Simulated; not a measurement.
The mean radii <r> (bohr) of the occupied orbitals of an atom or ion are listed with their occupations. Calculated with a radial shooting solver on a logarithmic mesh with Libxc functionals: scalar-relativistic Kohn-Sham, PBEsol, spin-polarised, spherical densities, finite nucleus; Fermi nuclear charge, rms radius of each element as measured or else 0.836 A^(1/3) + 0.57 fm.

| orbital | occ. | <r> |
|---|---|---|
| 1s up | 1 | 0.01302 |
| 1s down | 1 | 0.01302 |
| 2s up | 1 | 0.05458 |
| 2s down | 1 | 0.05457 |
| 2p up | 3 | 0.05127 |
| 2p down | 3 | 0.05127 |
| 3s up | 1 | 0.1394 |
| 3s down | 1 | 0.1394 |
| 3p up | 3 | 0.1437 |
| 3p down | 3 | 0.1436 |
| 3d up | 5 | 0.1304 |
| 3d down | 5 | 0.1303 |
| 4s up | 1 | 0.2802 |
| 4s down | 1 | 0.2802 |
| 4p up | 3 | 0.2946 |
| 4p down | 3 | 0.2948 |
| 4d up | 3 | 0.2923 |

Name the element and its charge. Open shells, if any, are filled with parallel spins first.

Answer. Z = 95, americium, charge +56: Am56+ in [Kr] 4d3. The 1s radius gives Z: for a bare nucleus <r> = (2 gamma + 1)/(2Z) with gamma = sqrt(1 - (Z/c)^2), 0.01285 bohr for Z = 95, and screening makes it slightly larger (0.01302 here). The occupations add up to 39, and the charge is Z minus that.

Time and hardware: the run behind this needed 0.17 s of wall time on one thread (processor not recorded).
